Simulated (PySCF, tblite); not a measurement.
Calculations on `C#C[C@@]1(C#N)C(=[N])C[C@H]1F` [radical], in the order of a workflow; each names the level of the geometry that it ran on. Settings lines and outputs come from a driver script.

Species: C7H4FN2 (doublet state).
SMILES with atom numbers: `[CH:1]#[C:2][C@@:3]1([C:4]#[N:5])[C:6](=[N:7])[CH2:8][C@H:9]1[F:10]` (hydrogens: H11 on C1; H12, H13 on C8; H14 on C9)

Step 1: GFN2-xTB geometry optimisation, gas phase (tblite 0.8.0) (from a force-field or distance-geometry start)
```json
{"job": {"kind": "relax", "xc": "GFN2-xTB", "basis": "xTB"}, "charge": 0, "multiplicity": 2}
```
```
step      E/eV     max force
  0    -743.50161    9.639
  1    -744.74263    6.219
  2    -744.68769    7.380
...
 68    -745.04290    0.021
 69    -745.04295    0.021
 70    -745.04299    0.014
 71    -745.04302    0.015
 72    -745.04303    0.008
```

Energy lowered by 35.5 kcal/mol over 72 steps; largest atomic force 0.008 eV/Å at the end. «max force» is the largest atomic force in eV/Å.

Hardware: Arm Neoverse V2, one thread, shared host.

Step 2: GFN2-xTB harmonic vibrations, gas phase (tblite 0.8.0) (on the GFN2-xTB geometry)
```json
{"job": {"kind": "ir", "xc": "GFN2-xTB", "basis": "xTB"}, "charge": 0, "multiplicity": 2}
```
```
(table of modes left out)
```

36 modes from 54 to 3397 cm⁻¹ (unscaled, harmonic); zero-point energy 54.7 kcal/mol; all wavenumbers are real at this level.

Hardware: an Arm Neoverse V2 with one thread, no GPU, shared host.

Step 3: UKS B3LYP, pcH-1 on C F H N, non-relativistic, mean-field spin-orbit, GIAO (PySCF 2.14.0) (on the GFN2-xTB geometry)
```json
{"job": {"kind": "epr", "basis": "pcH-1"}, "charge": 0, "multiplicity": 2}
```
```
...
E = -478.32084697 Eh   <S^2> = 0.7616 (exact 0.7500)
g shifts (ppm)      1          2          3
  rmc          -216       -216       -216
  gc             48         15          9
  oz_so        -384        234       2703
  total        -553         33       2495
hyperfine (MHz)  atom isotope    a_iso     a_fc   dipolar eigenvalues
    0   13C       6.73       6.73     -6.62     -4.99     11.62
    1   13C     -18.42     -18.42     -4.63     -0.13      4.76
    2   13C     144.04     144.04    -21.90    -21.17     43.08
    3   13C     -14.66     -14.66     -3.06     -0.59      3.65
    4   14N       1.23       1.23     -2.27     -1.78      4.05
    5   13C     -78.67     -78.67    -11.79     -8.48     20.27
    6   14N      17.47      17.47    -39.21    -30.54     69.76
    7   13C      98.24      98.24    -10.81     -9.88     20.69
    8   13C     -11.85     -11.85     -0.75     -0.29      1.04
    9   19F       0.89       0.89     -9.13     -5.19     14.32
   10    1H      -6.36      -6.36     -3.43     -0.68      4.11
   11    1H      -9.83      -9.83     -5.02     -1.52      6.54
   12    1H      -9.09      -9.09     -5.54     -1.37      6.92
   13    1H       0.55       0.55     -2.09     -0.93      3.02
```

⟨S²⟩ 0.762; g_iso 2.0030. rmc, gc and oz_so are the mass-correction, gauge-correction and orbital-Zeeman/spin–orbit parts of the g shift along its three principal axes; a_iso is the isotropic hyperfine coupling and a_fc its Fermi-contact part. The log counts atoms from 0, this text from 1.

On one thread, Arm Neoverse V2 (aarch64), no GPU, on a shared host, this took 1.8 min (with the writing of density and orbital grids) and 0.96 GiB of memory at its peak.

Geometry of the electronic-property runs (GFN2-xTB):
```
atom  x, y, z in Å
C1     2.492   -1.072    0.002
C2     1.534   -0.352   -0.067
C3     0.358    0.452   -0.145
C4     0.604    1.796   -0.561
N5     0.775    2.885   -0.869
C6    -0.748   -0.289   -1.121
N7    -0.737   -0.428   -2.305
C8    -1.567   -0.575    0.118
C9    -0.667    0.282    1.003
F10   -0.178   -0.357    2.104
H11    3.347   -1.675    0.072
H12   -1.510   -1.633    0.375
H13   -2.606   -0.265    0.029
H14   -1.098    1.230    1.342
```

 (This holds for the electronic-property runs.)

One conformer stands for the species.
